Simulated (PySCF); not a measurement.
Constitutional and geometric isomers with formula CH6N2Si. Isolated molecules, 0 K electronic values unless said otherwise. One relaxed conformer stands for each flexible species; it need not be the lowest. Strings in code marks are SMILES.

Method: PBE0-D4/def2-TZVP (PySCF). All candidates: neutral, multiplicity 1. Delta-SCF ions had no search for a lower state. Excitations are Tamm–Dancoff values on a coarser integration grid. The basis has no diffuse functions, so Rydberg states are missing or too high.

HOMO–LUMO gap: 3.98 eV
S1 excitation (TDA): 4.24 eV
vertical ionisation energy (Delta-SCF): 6.92 eV

### Question
Name which member has these values.
A) `N/C=[SiH]\N`
B) `C=N[SiH2]N`
C) `C1N[SiH2]N1`

### Answer
A, `N/C=[SiH]\N`. The others give `C=N[SiH2]N`: 6.16 eV, 4.11 eV, 9.05 eV; `C1N[SiH2]N1`: 6.51 eV, 5.09 eV, 8.62 eV
